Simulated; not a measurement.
The gradient vanishes at this geometry of Ge3Se (point group Cs).

```xyz
4

Se    -0.2096     1.3984     0.0000
Ge     2.1903    -0.2282     0.0000
Ge     0.1058    -1.1844     0.0000
Ge    -2.0690     0.0142     0.0000
```
Charge 0, spin multiplicity 1.

Q: Is this stationary point a minimum or a saddle point for PBE0-D3(BJ)/def2-TZVP, restricted as run? Give the evidence from the Hessian.

A: First-order saddle, 66i cm⁻¹. Vibrational wavenumbers (cm⁻¹): 66i, 81, 151, 206, 302, 334. The lowest imaginary mode moves mainly Ge3, Ge4, Ge2, Se1. Stepping along it and relaxing lowers the energy by 1.27 eV: the atoms rearrange to a network that is three-dimensional, 5 bonds (2 Ge with 2 neighbours, 1 Ge with 3 neighbours, 1 Se with 3 neighbours), SMILES [Ge]1=[Ge]2[Ge]=[Se@@]12, and the point group is then Cs (minimum). The finite-difference Hessian keeps the D3 coordination weights fixed. The multiplicity was held at 1; other spin states were not compared, and one may lie lower.
